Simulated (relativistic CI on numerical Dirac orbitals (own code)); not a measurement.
What each ingredient does to the levels of Ra LXXXII

Base calculation: Dirac-Coulomb-Breit CI, orbitals from a KLI potential per configuration, a model potential for QED, unscaled Slater integrals.

CI space (outside the closed core 1s2): 2s²2p³, 2s2p⁴, 2p⁵, 2s²2p²3s, 2p⁴3s, 2s²2p²3p, 2p⁴3p, 2s²2p²3d, 2p⁴3d, 2s2p³3s, 2s2p³3p, 2s2p³3d, 2s²2p²4s, 2s²2p²4p, 2s²2p²4d, 2s²2p²4f. Levels of other configurations are missing.

Variants: (1) only the first 3 configurations. Shifts of the energy above 2s²2p³ ²P°3/2, in eV, for the lowest level and the first level of each name with at least 55 % of one term (blank where a level changes its place among those of its configuration and J or its character, or is not in the variant):

| Level | Base | Δ(1) |
| --- | --- | --- |
| 2s²2p³ ²P°3/2 | 0.0 | 0.0 |
| 2s²2p³ ⁴S°3/2 | 3170.4 | -0.6 |
| 2s²2p³ ²D°5/2 | 3192.5 | -0.6 |
| 2s²2p³ ²P°1/2 | 3264.5 | -0.8 |
| 2s2p⁴ ⁴P5/2 | 3634.6 | -0.6 |
| 2s2p⁴ ²S1/2 | 3772.3 | -0.3 |
| 2s2p⁴ ⁴P3/2 | 6843.6 | -1.0 |
| 2s2p⁴ ²D5/2 | 6887.6 | -0.7 |
| 2s2p⁴ ²P1/2 | 6979.5 | -0.4 |
| 2s2p⁴ ²D3/2 | 6984.5 | -0.4 |
| 2p⁵ ²P°3/2 | 7497.5 | 0.0 |
| 2p⁵ ²P°1/2 | 10708.7 | -0.2 |
| 2s²2p²3s ⁴P3/2 | 15592.9 |  |
| 2s²2p²3s ²P1/2 | 15605.9 |  |

At this charge energies of transitions that change n are usually good to better than 1 %, and those within a shell (Δn = 0) to a few per cent.

Ionisation energy from the two ground configurations alone: base 24155.8 eV. The NIST ASD value (theoretical) is 24160 eV.

LS names give the leading component of a level, which can be under half, so a name can repeat, a term be missing and a line seem to break the LS rules.

Cost: of two timed runs behind this, the shorter needed 0.05 s of wall time and the longer 0.7 s, on one thread (processor not recorded).
